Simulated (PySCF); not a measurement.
Isomers of C9H9N side by side.

PySCF, wB97X-D/def2-SVPD, density fitting, gas phase; each molecule at its own PBE0-D3(BJ)/def2-SVP geometry, one conformer. Singlet excitations by full TDDFT with frozen cores and triplets by Tamm–Dancoff TDDFT. 

Torsions of the conformers computed, which needn't be the lowest (atom-mapped SMILES):
- `[CH:1]#[C:2][CH2:3][C:4](=[CH2:5])[C:6](=[CH2:7])[CH2:8][C:9]#[N:10]`: C2–C3–C4–C5 99°, C3–C4–C6–C7 -139°, C4–C6–C8–C9 -81°
- `[CH2:1]=[N:2][C:3]1=[CH:4][C@H:5]2[CH:6]=[CH:7][C@@H:8]1[CH:9]=[CH:10]2`: C1–N2–C3–C4 49°
- `[CH:1]#[C:2]/[C:3]([C:4]#[N:5])=[CH:6]\[CH2:7][C:8](=[CH2:9])[CH3:10]`: C3–C6–C7–C8 111°, C6–C7–C8–C9 112°
- `[CH:1]#[C:2]/[C:3]([C:4]#[N:5])=[CH:6]/[CH2:7][C:8](=[CH2:9])[CH3:10]`: C3–C6–C7–C8 -109°, C6–C7–C8–C9 -111°
- `[NH2:1][CH2:2][C:3]#[C:4][c:5]1[cH:6][cH:7][cH:8][cH:9][cH:10]1`: H–N1–C2–C3 58°, H–N1–C2–C3 -58°
- `[CH2:1]=[C:2]=[C:3]([CH3:4])[c:5]1[cH:6][cH:7][n:8][cH:9][cH:10]1`: C2–C3–C5–C6 0°
- `[CH2:1]=[C:2]=[CH:3][CH2:4][c:5]1[cH:6][cH:7][cH:8][cH:9][n:10]1`: C2–C3–C4–C5 -117°, C3–C4–C5–C6 76°
- `[CH2:1]=[C:2]=[CH:3][CH2:4][c:5]1[cH:6][cH:7][n:8][cH:9][cH:10]1`: C2–C3–C4–C5 -118°, C3–C4–C5–C6 -139°
- `[CH2:1]=[C:2]1[CH:3]=[CH:4][C:5]([C@@H:6]([CH3:7])[C:8]#[N:9])=[CH:10]1`: C4–C5–C6–C7 -68°
- `[CH2:1]=[CH:2][C:3](=[CH2:4])[c:5]1[cH:6][cH:7][n:8][cH:9][cH:10]1`: C1–C2–C3–C4 180°, C2–C3–C5–C6 -90°

The conformers of `N#CCC1=C[C@@H]2C=C[C@H]1C2` aren't listed.

Reference: `C#CCC(=C)C(=C)CC#N`, with HOMO energy -9.20 eV, LUMO energy 0.49 eV, lowest singlet excitation 5.66 eV, lowest triplet excitation 3.57 eV and mean polarisability 107.3 au.

Changes against it:

| molecule | Δ electronic energy (kcal/mol) | Δ HOMO energy (eV) | Δ LUMO energy (eV) | Δ lowest singlet excitation (eV) | Δ lowest triplet excitation (eV) | Δ mean polarisability (au) |
| --- | --- | --- | --- | --- | --- | --- |
| C#C/C(C#N)=C/CC(=C)C | -4.5 | -0.07 | -0.85 | -0.50 | -0.42 | +8.5 |
| N#CCC1=C[C@@H]2C=C[C@H]1C2 | -35.7 | +0.53 | +0.57 | -0.44 | +0.06 | -9.5 |
| C=C=C(C)c1ccncc1 | -50.7 | +0.50 | -0.20 | -0.78 | -0.07 | +10.3 |
| C=C=CCc1ccccn1 | -47.8 | +0.26 | +0.38 | -0.59 | +0.70 | +8.1 |
| C=C=CCc1ccncc1 | -46.6 | -0.08 | +0.42 | -0.57 | +0.76 | +7.3 |
| C=C1C=CC([C@@H](C)C#N)=C1 | -45.4 | +0.64 | -1.05 | -2.09 | -1.14 | +5.1 |
| C=CC(=C)c1ccncc1 | -59.2 | +0.41 | +0.07 | -0.60 | -0.30 | +5.3 |

Rows whose labels were lost:

| row | Δ electronic energy (kcal/mol) | Δ HOMO energy (eV) | Δ LUMO energy (eV) | Δ lowest singlet excitation (eV) | Δ lowest triplet excitation (eV) | Δ mean polarisability (au) |
| --- | --- | --- | --- | --- | --- | --- |
| P | -22.3 | +1.49 | +0.24 | -1.56 | -0.57 | -4.6 |
| Q | -4.5 | -0.12 | -0.87 | -0.46 | -0.40 | +7.9 |
| R | -49.3 | +0.85 | +0.21 | -0.51 | +0.06 | +12.7 |

Task: Which row belongs to which of `C=NC1=C[C@H]2C=C[C@@H]1C=C2`, `C#C/C(C#N)=C\CC(=C)C` and `NCC#Cc1ccccc1`?

Result: P = `C=NC1=C[C@H]2C=C[C@@H]1C=C2`, Q = `C#C/C(C#N)=C\CC(=C)C` and R = `NCC#Cc1ccccc1`. P and Q are told apart most clearly by the electronic energy (-22.3 against -4.5 kcal/mol); P and R are told apart most clearly by the electronic energy (-22.3 against -49.3 kcal/mol); Q and R are told apart most clearly by the electronic energy (-4.5 against -49.3 kcal/mol); Q comes close to the labelled row of `C#C/C(C#N)=C/CC(=C)C` in every column.

Task: Which row has the smallest HOMO–LUMO gap and which the largest, and does the HOMO or the LUMO shift more there?

Result: Smallest, counted from the reference: `C=C1C=CC([C@@H](C)C#N)=C1`, -1.69 eV (HOMO +0.64, LUMO -1.05), the larger shift being that of the LUMO. Largest: `C=C=CCc1ccncc1`, +0.50 eV (HOMO -0.08, LUMO +0.42), the larger shift being that of the LUMO.

Task: Fit a straight line for the change of the lowest singlet excitation against that of the lowest triplet excitation over the labelled rows, and test it on P, Q and R.

Result: Over the 7 labelled rows the slope is 0.622 eV/eV, the intercept -0.76 eV, r = 0.71 and the standard error 0.45 eV. P: predicted -1.11, computed -1.56 eV; Q: predicted -1.01, computed -0.46 eV; R: predicted -0.72, computed -0.51 eV. The mean miss is 0.4 eV, against 0.46 eV for guessing the labelled rows' mean: the line helps only a little.

wB97X-D is run here without its empirical dispersion term; that term would change no orbital, density or response property at a fixed geometry.

Run times: 11 timed runs behind this (TDDFT wB97X-D/def2-SVPD; inputs of 19 atoms) took 4.7 to 16 min of wall time each (median 6.9 min), on one thread (processor not recorded).
